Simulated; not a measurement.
Reactions of BrClH₃NOSi (`N[Si](O)(Cl)Br`).

Gas-phase electronic energies from the program, PBE0-D4/def2-TZVP geometries. CBS: MP2 limit from def2 TZ/QZ plus the TZ coupled-cluster correction, frozen cores. This one scheme is used for every species. DFT in def2-TZVPP. def2 core potentials past Kr. For Br, Ga, Ge, Ta outer-core shells are correlated without core-valence functions, which leaves a few kJ/mol of doubt a bond. Scalar relativity is left out up to krypton. One conformer a species, not always the lowest.

```json
{"reaction": "`N[Si](O)(Cl)Br` + `C[O][Ga]([NH2])[Cl]` → `CO[Si](O)(Cl)Br` + `[NH2][Ga]([NH2])[Cl]`", "r2SCAN-D4 (kJ/mol)": "-28", "CCSD(T)/CBS(def2) (kJ/mol)": "-33"}
{"reaction": "`N[Si](O)(Cl)Br` + H₂ → `N[SiH](O)Cl` + HBr", "r2SCAN-D4 (kJ/mol)": "81", "CCSD(T)/CBS(def2) (kJ/mol)": "77"}
{"reaction": "`N[Si](O)(Cl)Br` + `CC#C[O][GeH3]` → `C[Si](O)(Cl)Br` + `NC#C[O][GeH3]`", "r2SCAN-D4 (kJ/mol)": "94", "CCSD(T)/CBS(def2) (kJ/mol)": "102"}
{"reaction": "`N[Si](O)(Cl)Br` + CH₄ → `C[Si](N)(O)Br` + HCl", "r2SCAN-D4 (kJ/mol)": "97", "CCSD(T)/CBS(def2) (kJ/mol)": "94"}
{"reaction": "`N[Si](O)(Cl)Br` + `COB(Br)OC` → `O[Si](Cl)(Br)Br` + `COB(N)OC`", "r2SCAN-D4 (kJ/mol)": "-29", "CCSD(T)/CBS(def2) (kJ/mol)": "-27"}
{"reaction": "`N[Si](O)(Cl)Br` → `ClBr` + `N[Si]O`", "r2SCAN-D4 (kJ/mol)": "490", "CCSD(T)/CBS(def2) (kJ/mol)": "476"}
{"reaction": "`N[Si](O)(Cl)Br` + `C[CH2][GeH3]` → `N[SiH](O)Br` + `C[CH](Cl)[GeH3]`", "r2SCAN-D4 (kJ/mol)": "164", "CCSD(T)/CBS(def2) (kJ/mol)": "159"}
{"reaction": "`N[Si](O)(Cl)Br` + `[NH]=[Ta]([NH2])([NH2])[Cl]` → `N[Si](N)(O)Br` + `[NH]=[Ta]([NH2])([Cl])[Cl]`", "r2SCAN-D4 (kJ/mol)": "-56", "CCSD(T)/CBS(def2) (kJ/mol)": "-54"}
{"reaction": "`N[Si](O)(Cl)Br` + `CC` → `CC[Si](N)(O)Br` + HCl", "r2SCAN-D4 (kJ/mol)": "102", "CCSD(T)/CBS(def2) (kJ/mol)": "97"}
{"reaction": "`N[Si](O)(Cl)Br` + CH₄ → `C[Si](O)(Cl)Br` + NH₃", "r2SCAN-D4 (kJ/mol)": "57", "CCSD(T)/CBS(def2) (kJ/mol)": "56"}
```

Largest T1 diagnostic: 0.018, for `[NH]=[Ta]([NH2])([NH2])[Cl]`.

Wall times of runs on species here (2 to 14 atoms): PBE0-D4/def2-TZVPP single point (27 runs), 0.05 to 9 s each on 2 to 8 threads, plus one NVIDIA H100 GPU for 3 of the runs; PBE0-D4/def2-TZVP vibrational analysis (20 runs), 0.15 s to 5.1 min each on 2 to 8 threads, plus one NVIDIA H100 GPU for 2 of the runs. They ran on various AMD EPYC, Arm Neoverse and Intel Xeon processors (where recorded). Some hosts and some GPUs were shared with other jobs. The program was a development build.
